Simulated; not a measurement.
Reactions of BCl2H3Si (`[SiH3]B(Cl)Cl`).

Computed with an electronic-structure code on PBE0-D4/def2-TZVP structures; ΔE is electronic, products minus reactants. CBS: MP2 limit from def2 TZ/QZ plus the TZ coupled-cluster correction, frozen cores. This one scheme is used for every species. Functionals use def2-TZVPP. Elements past krypton have def2 core potentials. For Br, Ga, Ge, Se, Sn outer-core shells are correlated without core-valence functions, which leaves a few kJ/mol of doubt a bond. Scalar relativity is left out up to krypton. One conformer a species, not always the lowest.

| reaction | ωB97X-V (kJ/mol) | CCSD(T)/CBS(def2) (kJ/mol) |
| --- | --- | --- |
| `[SiH3]B(Cl)Cl` + `[OH][GeH]` → `[SiH3][O][GeH]` + `ClBCl` | -107 | -108 |
| `[SiH3]B(Cl)Cl` + `OC(F)B(F)F` → `OC(F)B([SiH3])Cl` + `FB(F)Cl` | 5 | 6 |
| `[SiH3]B(Cl)Cl` + `[AlH2][SiH2]P` → `[SiH3]BCl` + `P[SiH2][AlH][Cl]` | -81 | -85 |
| `[SiH3]B(Cl)Cl` + `[SH][SnH3]` → `SB(Cl)Cl` + `[SiH3][SnH3]` | -53 | -52 |
| `[SiH3]B(Cl)Cl` + `C[NH][SnH]([F])[O]C` → `COB([SiH3])Cl` + `C[NH][SnH]([F])[Cl]` | -131 | -128 |
| `[SiH3]B(Cl)Cl` + `C=C(O)CCl` → `C=C(O)B([SiH3])Cl` + `ClCCl` | 118 | 117 |
| `[SiH3]B(Cl)Cl` + H–F → `FB(Cl)Cl` + SiH₄ | -154 | -142 |
| `[SiH3]B(Cl)Cl` + `C[SeH]` → `C[Se]B(Cl)Cl` + SiH₄ | -85 | -91 |
| `[SiH3]B(Cl)Cl` + `CO[Si](C)(O)Br` → `C[Si](O)(Br)O[SiH3]` + `CB(Cl)Cl` | -224 | -231 |
| `[SiH3]B(Cl)Cl` + `C[BH][GaH][CH3]` → `CBB([SiH3])Cl` + `[CH3][GaH][Cl]` | -64 | -58 |

Largest T1 diagnostic: 0.016, for `[OH][GeH]`.

Wall-clock times of runs on species here (2 to 14 atoms): PBE0-D4/def2-TZVPP single point (30 runs), 0.15 to 14 s each on 2 to 4 threads, plus one NVIDIA H100 GPU for 3 of the runs; PBE0-D4/def2-TZVP vibrational analysis (22 runs), 1.2 s to 2.6 min each on 2 to 4 threads. They ran on various AMD EPYC, Arm Neoverse and Intel Xeon processors (where recorded). Some hosts and some GPUs were shared, so the times are rough. The program was a development build.
